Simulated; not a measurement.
Consider the formal exchange of groups at a Ge–C bond: `[CH3][GeH2][C]#N` + `C#N` → `N#[C][GeH2][C]#N` + CH₄.

Isolated molecules relaxed with PBE0-D4/def2-TZVP; ΔE leaves out vibrations. CCSD(T)/CBS adds triple-zeta CCSD(T) − MP2 to the extrapolated MP2 energy (def2 sets, frozen cores). This one scheme is used for every species. DFT in def2-TZVPP. For Ge outer-core shells are correlated without core-valence functions, which leaves a few kJ/mol of doubt a bond. Scalar relativity is left out up to krypton.

`[CH3][GeH2][C]#N`:

```xyz
9

C    -0.029   -0.157    1.303
Ge   -0.565    0.123   -0.541
C     1.035    0.095   -1.624
N     2.004    0.074   -2.246
H     0.477   -1.117    1.403
H    -0.908   -0.150    1.948
H     0.650    0.636    1.619
H    -1.207    1.494   -0.778
H    -1.457   -0.998   -1.084
```

`C#N`:

```xyz
3

C    -0.008   -0.021   -0.012
N     0.364    0.919    0.526
H    -0.356   -0.898   -0.514
```

`N#[C][GeH2][C]#N`:

Cartesian coordinates in Å:
```
N -1.622 2.042 0.859
C -0.931 1.283 0.340
Ge 0.221 0.054 -0.570
C 0.544 -1.378 0.659
N 0.758 -2.253 1.374
H -0.510 -0.497 -1.787
H 1.541 0.749 -0.875
```

CH₄:

```xyz
5

C     0.000    0.000    0.000
H     0.071    0.989    0.451
H     0.490   -0.729    0.644
H     0.487    0.009   -0.975
H    -1.049   -0.269   -0.121
```

```json
{"level": "ωB97M-V", "ΔE (kcal/mol)": "-4.4"}
{"level": "LC-ωPBE", "ΔE (kcal/mol)": "-4.2"}
```

Q: What does CCSD(T)/CBS give? (Estimate.)

A: The calculation gave: -4.0 kcal/mol. The listed levels differ from it by -0.4, -0.2 kcal/mol.

Largest T1 diagnostic among the species: 0.014.

Leaving LDA and LC-ωPBE aside and taking each functional with its dispersion term where it has one, the values, not all of them listed here, spread over 1.3 kcal/mol, from B97M-V to PBE0-D4. LDA lies +1.2 kcal/mol from PBE without D4. At CCSD(T), def2-SVP lies −1.9 kcal/mol from the extrapolated value and def2-TZVPP −0.9 kcal/mol.

CCSD(T)/CBS has its own doubt, a few kJ/mol and more with outer-core shells, so smaller differences from it don't rank the levels.

Wall times of runs on species here (3 to 9 atoms): PBE0-D4/def2-TZVPP single point (4 runs), 0.25 to 4.7 s each; CCSD(T)/def2-SVP single point (4 runs), 0.2 to 12 s each; B97M-V/def2-TZVPP single point (4 runs), 0.85 to 8 s each; wB97M-V/def2-TZVPP single point (4 runs), 0.9 to 18 s each; PBE0-D4/def2-TZVP relaxation (4 runs), 0.85 to 23 s each; PBE0-D4/def2-TZVP vibrational analysis (4 runs), 1.7 s to 4.5 min each. They ran on 2 to 4 threads of Intel Xeon Platinum 8488C (where recorded). Some hosts were shared, and the program was a development build.
